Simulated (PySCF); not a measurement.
All values below come from B3LYP-D3(BJ)/def2-TZVP // B3LYP-D3(BJ)/def2-SVP (PySCF). All species are isolated molecules in the gas phase. One relaxed conformer stands for a flexible species; it need not be the lowest. B3LYP has the VWN-RPA correlation part, as in Gaussian. Excitations are Tamm–Dancoff values on a coarser integration grid. The basis has no diffuse functions, so Rydberg states are missing or too high.

Reference species: [Al(F)3(NH3)] (neutral, multiplicity 1).

| Quantity | Value |
|---|---|
| S1–T1 gap (TDA) | 0.07 eV |
| S1 oscillator strength | 0.000 |

Changed species: [Al(F)3(O(CH3)2)] (adduct with O(CH3)2; the reference has adduct with NH3).

Task: Predict the effect on the S1–T1 gap (TDA) and S1 oscillator strength.

Result: the S1–T1 gap (TDA) rises by 0.36 eV, to 0.43 eV; the S1 oscillator strength rises by 0.017, to 0.017.
